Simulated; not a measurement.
Reactions of C$_{3}$H$_{5}$ClS (`CC(=S)CCl`).

Calculated with an electronic-structure code (gas phase, PBE0-D4/def2-TZVP geometries, no zero-point term in ΔE). CCSD(T)/CBS is the MP2 limit (def2-TZVPP, def2-QZVPP) plus CCSD(T) − MP2 in def2-TZVPP, frozen cores. This one scheme is used for every species, atoms too. DFT in def2-TZVPP. No spin–orbit coupling; open shells (•) take unrestricted orbitals. Spin–orbit coupling would lower the free atoms: a little for C, Cl, S. def2 core potentials past Kr. Bonds to Ge, I, Te are less sure, by a few kJ/mol each and by 10 to 20 or more in all where they break to atoms, as the def2 sets lack core-valence functions. Scalar relativity is left out up to krypton. One conformer a species, not always the lowest.

| reaction | CCSD(T)/CBS(def2) (kJ/mol) |
| --- | --- |
| `CC(=S)CCl` + H–F → `CC(=S)CF` + HCl | 26 |
| `CC(=S)CCl` + H₂ → `CC=S` + `CCl` | ? |
| `CC(=S)CCl` + H₂Te → `ClC[TeH]` + `CC=S` | 23 |
| `CC(=S)CCl` + `NC(=O)[SiH3]` → `NC(=O)[SiH2]CCl` + `CC=S` | -16 |
| `CC(=S)CCl` + `[OH][GeH3]` → `CC(=S)[O][GeH3]` + `CCl` | ? |
| `CC(=S)CCl` + HI → `CC(=S)CI` + HCl | -30 |
| `CC(=S)CCl` → 3 C• + Cl• + 5 H• + S• | 3771 |

Fill in the missing values. (Estimate.)

Computed: `CC(=S)CCl` + H₂ → `CC=S` + `CCl`: -40.4 kJ/mol; `CC(=S)CCl` + `[OH][GeH3]` → `CC(=S)[O][GeH3]` + `CCl`: -0.3 kJ/mol.

Largest T1 diagnostic: 0.016, for `NC(=O)[SiH3]`.

Wall times of runs on species here (2 to 12 atoms): PBE0-D4/def2-TZVPP single point (15 runs), 0.05 to 17 s each on 2 to 4 threads, plus one NVIDIA H100 GPU for one of the runs; PBE0-D4/def2-TZVP vibrational analysis (14 runs), 0.15 s to 4.2 min each on 2 to 4 threads. They ran on various AMD EPYC, Arm Neoverse and Intel Xeon processors (where recorded). Some hosts and some GPUs were shared with other jobs. The program was a development build.
